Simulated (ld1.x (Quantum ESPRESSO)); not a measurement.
**Configuration tests for nickel (TM)**

ld1.x (Quantum ESPRESSO) 7.5 input, shortened:

```
&input
   title='Ni', zed=28., rel=2, dft='PBESOL', iswitch=3,
   config='[Ar] 3d8 4s1 4p1 4f-2', rel_dist='average'
 /
 &inputp
   pseudotype=2, tm=.true., lloc=0,
   nlcc=.true., new_core_ps=.true., rcore=1.15
 /
4
4P  2  1   1.00   0.00  2.60  2.60  0.0
3D  3  2   8.00   0.00  1.45  1.45  0.0
4F  4  3  -2.00   0.45  2.45  2.45  0.0
4S  1  0   1.00   0.00  2.10  2.10  0.0
 &test
   configts(1)='3d8 4s1 4p1'
 /
```

Open shells are filled in proportion to 2j + 1 (rel_dist='average').

Energies are relative to the spin-unpolarised reference configuration 3d8 4s1 4p1; without spin polarisation the order of configurations can differ from experiment.

| valence configuration | charge | ΔE all-electron (eV) | error AE − PS (meV) |
| --- | --- | --- | --- |
| 3d8 4s2 4p0 | 0 | -4.630 | -1.7 |
| 3d8 4s1 4p0 | +1 | 4.707 | -2.0 |
| 3d8 4s0 4p0 | +2 | 21.968 | -28 |
| 3d6 4s0 4p0 | +4 | 116.923 | -1993 |
| 3d7 4s2 4p0 | +1 | 11.520 | -375 |
| 3d9 4s0 4p0 | +1 | 1.634 | -364 |
| 3d8 4s0 4p1 | +1 | 10.419 | -5.3 |

Levels in the configuration 3d9 4s0 4p0:

```json
{"level": "3d j=3/2", "all-electron (eV)": "-13.078", "pseudo (eV)": "-12.628"}
{"level": "3d j=5/2", "all-electron (eV)": "-12.856", "pseudo (eV)": "-12.412"}
```

The run behind this took 1.5 s (wall time) on one thread (processor not recorded).
